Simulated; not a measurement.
Cost and result up the ladder for Cu(NCMe)(SMe) (C3H6CuNS) (12 atoms). Total charge 0; singlet. Geometry: r2SCAN-D4/def2-SVP.

Cartesian coordinates in Å:
```
C 1.223 1.716 -0.545
C 1.838 2.793 -1.289
C -2.030 -2.865 0.947
Cu -0.040 -0.502 0.997
N 0.730 0.849 0.059
S -0.902 -2.065 2.156
H 2.631 3.260 -0.685
H 1.092 3.560 -1.546
H 2.286 2.408 -2.219
H -2.809 -2.177 0.585
H -2.530 -3.701 1.460
H -1.489 -3.277 0.081
```

The program on 4 threads of Arm Neoverse V1 on a shared host. Times are rough, and most runs start from the orbitals of an earlier one. ωB97M-V/def2-TZVP serves as the yardstick here, not as an exact answer. Differences are given only for rows in sets of like size (and for xTB, whose basis is part of the method), since another set adds its own error. Binding counts from free atoms at the same level (C triplet, Cu doublet, N quartet, S triplet, H doublet; other spins of the atoms weren't run), without zero-point energy or a counterpoise term.

Correlated methods freeze 18 core orbitals. The rows differ in basis, and correlated rows in double-zeta sets carry the largest basis error. No other spin state of charge 0 was run.

Correlated methods converge slowly with the basis, most of all in double-zeta sets.

```json
{"level": "PBE-D4/def2-SVP", "functions": "135", "wall time": "1.4 s"}
{"level": "PBE0-D4/def2-SVP", "functions": "135", "wall time": "2.3 s"}
{"level": "PBE-D4/def2-TZVP (with forces)", "functions": "242", "wall time": "3.7 s"}
{"level": "MP2/def2-TZVP", "functions": "242", "wall time": "4.9 s"}
{"level": "CAM-B3LYP-D4/def2-TZVP", "functions": "242", "wall time": "5.5 s"}
{"level": "PBE0-D4/def2-TZVP", "functions": "242", "wall time": "6 s"}
{"level": "BHLYP-D4/def2-TZVP", "functions": "242", "wall time": "6 s"}
{"level": "r2SCAN-D4/def2-TZVP", "functions": "242", "wall time": "7 s"}
{"level": "ωB97M-V/def2-TZVP", "functions": "242", "wall time": "14 s"}
{"level": "CCSD(T)/def2-SVP", "functions": "135", "wall time": "24 s"}
```

(1) Estimate what each level gives for the binding energy per atom (eV).

## Answers

(1) 
| level | binding energy per atom (eV) | difference from ωB97M-V/def2-TZVP (eV) | remarks |
| --- | --- | --- | --- |
| PBE-D4/def2-SVP | 4.13 | – | – |
| PBE0-D4/def2-SVP | 4.01 | – | – |
| PBE-D4/def2-TZVP (with forces) | 4.08 | 0.12 | – |
| MP2/def2-TZVP | 3.89 | -0.06 | test for broken spin undecided |
| CAM-B3LYP-D4/def2-TZVP | 3.95 | 0.00 | – |
| PBE0-D4/def2-TZVP | 3.96 | 0.01 | – |
| BHLYP-D4/def2-TZVP | 3.78 | -0.17 | – |
| r2SCAN-D4/def2-TZVP | 3.97 | 0.02 | – |
| ωB97M-V/def2-TZVP | 3.95 | 0.00 | – |
| CCSD(T)/def2-SVP | 3.74 | – | test for broken spin undecided |
